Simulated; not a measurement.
Valence configurations of neutral berkelium (all share [Rn]). Calculated with a radial shooting solver on a logarithmic mesh with Libxc functionals: scalar-relativistic Kohn-Sham, r2SCAN, spin-polarised, spherical densities, finite nucleus; open shells are filled with parallel spins first (spin-orbit coupling, left out, can overturn this in heavy ions); meta-GGA in the generalised Kohn-Sham scheme; Fermi nuclear charge, rms radius 5.82 fm (estimated from 0.836 A^(1/3) + 0.57 fm). Energies are relative to 5f9 7s2; eigenvalues in eV for spin up.

| valence | E (eV) | moment (Bohr magnetons) | e(5f) | e(6d) | e(7p) | e(7s) |
|---|---|---|---|---|---|---|
| 5f9 7s2 | 0.000 | 5 | -5.112 | - | - | -4.139 |
| 5f8 6d1 7s2 | 1.337 | 7 | -9.403 | -2.348 | - | -4.988 |
| 5f8.5 6d0.5 7s2 | 0.449 | 6 | -7.267 | -1.713 | - | -4.601 |
| 5f9 6d1 7s1 | 2.100 | 7 | -4.404 | -1.092 | - | -4.380 |
| 5f9 7s1 7p1 | 2.263 | 7 | -6.511 | - | -1.974 | -5.478 |
| 5f8 7s2 7p1 | 2.805 | 7 | -12.156 | - | -2.272 | -6.317 |
| 5f8.5 7s2 7p0.5 | 0.838 | 6 | -8.574 | - | -1.637 | -5.253 |
| 5f8 6d2 7s1 | 2.415 | 9 | -8.170 | -2.015 | - | -5.011 |

NIST lists [Rn] 5f9 7s2 as the ground configuration; this level of theory agrees among the configurations tried. The energies are those of spherical high-spin densities, not of single terms. No valid solution was reached for [Rn] 5f10 7s1; [Rn] 5f9.5 6d0.5 7s1.

Cost: 10 timed runs behind this (2 unconverged or failed) lasted 0.44 to 4.5 s of wall time each (median 0.45 s), on one thread of Arm Neoverse N1. The hosts were shared, so the times are rough.
